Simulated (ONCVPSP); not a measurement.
## Wu-Cohen ONCV dataset for At, scalar-relativistic all-electron reference.

Input for ONCVPSP 4.0.1:

```
# ATOM AND REFERENCE CONFIGURATION
# atsym  z   nc   nv     iexc    psfile
  At 85.00   12    3  -118130      upf
#
#   n    l    f
    1    0    2.00
    2    0    2.00
    2    1    6.00
    3    0    2.00
    3    1    6.00
    3    2   10.00
    4    0    2.00
    4    1    6.00
    4    2   10.00
    4    3   14.00
    5    0    2.00
    5    1    6.00
    5    2   10.00
    6    0    2.00
    6    1    5.00
#
# PSEUDOPOTENTIAL AND OPTIMIZATION
# lmax
    3
#
#   l,   rc,      ep,       ncon, nbas, qcut
    0    1.10    0.00    5    9    5.20
    1    2.05    0.00    5    9    3.90
    2    1.10    0.00    4    8    8.90
    3    2.05    0.45    4    7    5.60
#
# LOCAL POTENTIAL
# lloc, lpopt,  rc(5),   dvloc0
    0    5    1.10    0.00
#
# VANDERBILT-KLEINMAN-BYLANDER PROJECTORs
# l, nproj, debl
    0    0    3.30
    1    2    2.40
    2    1    2.50
    3    2    2.40
#
# MODEL CORE CHARGE
# icmod, fcfact, rcfact
    0    0.00    0.00
#
# LOG DERIVATIVE ANALYSIS
# epsh1, epsh2, depsh
   -3.00    5.00    0.02
#
# OUTPUT GRID
# rlmax, drl
    6.00    0.01
#
# TEST CONFIGURATIONS
# ncnf
    4
# nvcnf
#   n    l    f
    3
    5    2   10.00
    6    0    2.00
    6    1    4.00
#
    3
    5    2   10.00
    6    0    2.00
    6    1    3.00
#
    3
    5    2   10.00
    6    0    2.00
    6    1    2.00
#
    3
    5    2   10.00
    6    0    1.00
    6    1    5.00
#
```

Command:

```bash
oncvpsp.x < At.dat > At.out
```

Output (shortened: citation, most of the input echo, consistency checks and plot data are left out):

```
ONCVPSP  (Optimized Norm-Conservinng Vanderbilt PSeudopotential)
scalar-relativistic version 4.0.1

#   n    l    f        energy (Ha)
    1    0    2.00    -3.5256257E+03
    2    0    2.00    -6.3914202E+02
    2    1    6.00    -5.4345199E+02
    3    0    2.00    -1.5593674E+02
    3    1    6.00    -1.2879961E+02
    3    2   10.00    -1.0242253E+02
    4    0    2.00    -3.6719827E+01
    4    1    6.00    -2.7835435E+01
    4    2   10.00    -1.7956149E+01
    4    3   14.00    -7.1480047E+00
    5    0    2.00    -6.8545241E+00
    5    1    6.00    -4.2914784E+00
    5    2   10.00    -1.4542142E+00
    6    0    2.00    -7.1406191E-01
    6    1    5.00    -2.4593614E-01

Reference configufation results
  iterations    25
  all-electron total energy (Ha)   -2.28665065D+04

Begin loop to  construct optimized pseudo wave functions
and semi-local pseudopoentials for all angular momenta

Calculating optimized projector #   1

 for l=   0

    Fraction of norm inside rc  0.071536
    Optimizing pswf for qcut=   5.19 a_B^-1,  ecut=  13.48 Ha

optimize: ERROR ps0norm > uunorm, code will stop
```

The run stopped because the continuity conditions at rc already need more norm inside rc than the all-electron wave has, so norm conservation cannot be met.

The run took about 0.56 s on one core of a shared server CPU.
